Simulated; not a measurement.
The numbers below are computed, except where a source is named.
Species: Gd II. Configuration: [Xe] 4f7 6s1 6p1 (not the ground configuration).

Code: a radial shooting solver on a logarithmic mesh with Libxc functionals. Model: scalar-relativistic Kohn-Sham, BLYP, spin-polarised, spherical densities, finite nucleus; open shells are filled with parallel spins first (spin-orbit coupling, left out, can overturn this in heavy ions); Fermi nuclear charge, rms radius 5.1569 fm.

Energy parts (eV):
| part | energy |
|---|---|
| total | -306701.81 |
| kinetic | 329298.68 |
| electron-nucleus | -747524.24 |
| Hartree | 118311.67 |
| exchange-correlation | -6787.91 |

Orbitals (lengths in bohr, moments of r in powers of bohr; <r^-3> diverges for s and p1/2; r(90%) holds 90 % of the orbital's charge):
orbital  occ.  eigenvalue (eV)  <r^-3>      <r>  r(90%)   <1/r>
1s up       1        -50109.76       -  0.02191  0.0396   71.64
1s down     1        -50109.74       -  0.02191  0.0396   71.64
2s up       1        -8281.320       -  0.09328   0.144   16.62
2s down     1        -8281.254       -  0.09328   0.144   16.62
2p up       3        -7371.561   11430  0.08236   0.134   15.52
2p down     3        -7371.508   11430  0.08236   0.134   15.52
3s up       1        -1843.389       -   0.2445   0.359   6.095
3s down     1        -1840.773       -   0.2443   0.358   6.102
3p up       3        -1561.498    2394   0.2431   0.364   5.731
3p down     3        -1558.895    2400   0.2429   0.363   5.737
3d up       5        -1188.785   323.0   0.2213   0.345   5.438
3d down     5        -1186.778   323.8   0.2210   0.344   5.444
4s up       1        -380.6540       -   0.5530   0.794   2.571
4s down     1        -374.4743       -   0.5531   0.794   2.569
4p up       3        -287.7244   535.5   0.5853   0.851   2.363
4p down     3        -281.6102   534.3   0.5856   0.852   2.361
4d up       5        -159.1358   60.42   0.6360   0.955   2.083
4d down     5        -153.1294   60.14   0.6373   0.958   2.079
4f up       7         -20.0133   8.220   0.8468    1.44   1.538
4f down     0         -14.7174   7.820   0.8921    1.55   1.493
5s up       1         -60.3922       -    1.320    1.90   1.006
5s down     1         -57.3064       -    1.341    1.93  0.9868
5p up       3         -37.4384   76.45    1.534    2.24  0.8534
5p down     3         -35.1155   71.47    1.566    2.29  0.8325
6s up       1         -11.2316       -    3.464    4.97  0.3635
6p up       1          -7.1766   8.568    4.284    6.18  0.2925

The highest occupied level is 6p up at -7.177 eV. The configuration is held as typed, so some empty levels lie below it. The electron density at the nucleus is 6.585e+05 e/bohr^3 (large components only). The spin density at the nucleus is 40.89 e/bohr^3 (1s 0.08, 2s -0.94, 3s -15.93, 4s 2.52, 5s 15.38, 6s 39.77). Summed over all electrons, <r^2> = 69.73 bohr^2, which gives a Langevin (diamagnetic) susceptibility term of -55.2 x 10^-6 cm^3/mol.

Run time: the run behind this took 0.27 s (wall time) on one thread (processor not recorded).
